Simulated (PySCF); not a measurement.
Static response to an electric field

C6H8F4.
Structure used (PBE0-D3(BJ)/def2-SVP), in Å, numbered top down from 1:
```xyz
18
C6H8F4 angstrom
F      2.796   -0.608   -0.258
C      1.698   -0.548    0.529
F      1.673    0.692    1.082
C      0.463   -0.803   -0.308
C     -0.817   -0.901    0.526
F     -0.614   -1.579    1.705
C     -1.255    0.543    0.753
C     -0.727    1.319   -0.465
C      0.144    0.343   -1.262
F     -0.594   -0.180   -2.309
H      1.803   -1.281    1.345
H      0.661   -1.723   -0.876
H     -1.573   -1.458   -0.051
H     -2.343    0.625    0.886
H     -0.782    0.891    1.683
H     -0.137    2.192   -0.155
H     -1.528    1.677   -1.127
H      1.048    0.802   -1.690
```

Level: B3LYP/def2-SVPD (PySCF), static field, nuclei fixed, core orbitals frozen in the response. The polarisability tensor in these axes (au):

```
x   72.29 -2.78 -0.79
y   -2.78 69.33 -1.73
z   -0.79 -1.73 70.15
```

Task: What are the eigenvalues, a third of the trace, and Δα (Δα² = ½Σ(αi − αj)² over the three pairs)?

Result: Principal values 66.64, 71.15 and 73.97 au; mean 70.59 au = 10.46 Å³ = 11.64 × 10⁻⁴⁰ C²·m²/J; Δα = 6.41 au (9 % of the mean).

Task: What is the dipole moment, and where does it point?

Result: (-0.98, 0.44, 0.14) D, 1.08 D in size, pointing from the negative to the positive side. Measured along this direction, the outermost atoms are F1 at the negative end and H14 at the positive end.

Task: Give the principal axes and the span of the nuclei along them.

Result: Largest value along (0.84, -0.53, 0.07), where the nuclei span 4.92 Å; middle along (-0.30, -0.37, 0.88), 4.37 Å; least along (0.44, 0.76, 0.48), 3.61 Å. The response follows the extents in order.

Task: How large is μ²/3kT at 273 K beside α?

Result: In Gaussian units μ²/3kT = 10.41 Å³ against 10.46 Å³, a ratio of 1.00; the Debye molar polarisation (4π/3)N_A(α + μ²/3kT) is 52.6 cm³/mol, leaving out the vibrational part.

Task: What molar refraction does this α imply?

Result: Lorentz–Lorenz: R = (4π/3)N_A α = 2.5225 cm³/(mol·Å³) × 10.46 Å³ = 26.4 cm³/mol, in the limit of long wavelengths.

Task: What depolarisation ratio follows for Rayleigh scattering of linearly polarised light, taking the static tensor?

Result: ρ = 3Δα²/(45ᾱ² + 4Δα²) = 123.1/(224217 + 164.1) = 0.000549.

Isolated species at its PBE0-D3(BJ)/def2-SVP geometry (one conformer only).

Run time: the TDDFT B3LYP/def2-SVPD run behind this (18 atoms in its input) took 9.3 min of wall time on one thread of Arm Neoverse V1, with a peak memory of 1.2 GiB. The host was shared with other jobs, which can slow a run.
